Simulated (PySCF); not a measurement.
Al(Me)(OH)2 (CH5AlO2), SMILES [Al]([OH])([CH3])[OH]. Heavy atoms are numbered as in [Al:1]([CH3:2])([OH:6])[OH:8]. Hydrogens are named by the atom that carries them.

The structure is a stationary point at PBE-D3(BJ)/def2-SVP. The isomer is the one that the SMILES or the coordinates give; other isomers of the formula were not compared. One conformer was computed; it need not be the lowest.

The numbers are results of PBE/def2-TZVP in PySCF, not measurements.

ESP charges are fitted to the potential on shells at 1.4 to 2.0 van der Waals radii. Atomic charges (e), one atom of each kind:

| atom | IAO | ESP fit | Löwdin | Mulliken | meta-Löwdin |
|---|---|---|---|---|---|
| Al1 | 1.21 | 0.97 | -0.06 | 0.58 | 1.08 |
| C2 (CH3) | -0.82 | … | -0.48 | -0.58 | -0.66 |
| H on C2 | 0.16 | 0.11 | 0.15 | 0.14 | 0.14 |
| O6 (OH) | -0.80 | … | -0.12 | -0.51 | -0.76 |
| H on O6 | 0.36 | … | 0.18 | 0.30 | 0.34 |

Q: What belongs in the gaps? (An estimate is asked for; the answer gives what the named calculation found.)

A: 
- C2 (CH3), ESP fit: -0.49
- O6 (OH), ESP fit: -0.78
- H on O6, ESP fit: 0.39
